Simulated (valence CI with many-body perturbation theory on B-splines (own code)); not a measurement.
# Which ion has this spectrum?

A relativistic CI+MBPT calculation for an atom or ion with 14 electrons gives these levels (eV):

| J | Parity | E | g |
| --- | --- | --- | --- |
| 0 | even | 0.0 |  |
| 1 | even | 2832.1 | 1.47 |
| 2 | even | 2844.8 | 1.13 |
| 2 | odd | 3160.6 | 1.45 |
| 1 | odd | 3195.2 | 1.03 |
| 2 | odd | 3200.7 | 0.75 |
| 1 | odd | 3294.6 | 0.90 |
| 1 | even | 3538.6 | 0.46 |
| 2 | even | 3552.4 | 1.07 |
| 2 | odd | 3758.6 | 1.26 |
| 3 | odd | 3763.6 | 1.08 |
| 3 | even | 4088.5 | 1.30 |
| 2 | even | 4114.9 | 1.03 |
| 2 | even | 5694.9 | 1.30 |

The energies are calculated, and their last digits are not significant.

Q: Which is it?
A. Rg97+
B. Hs94+
C. Nh99+
D. Mt95+

A: A. Rg97+, ground level (3s^2 3p1/2^2) J=0.

The calculation behind this took 3 min of wall time on one thread of Arm Neoverse V2. The host was shared with other jobs.
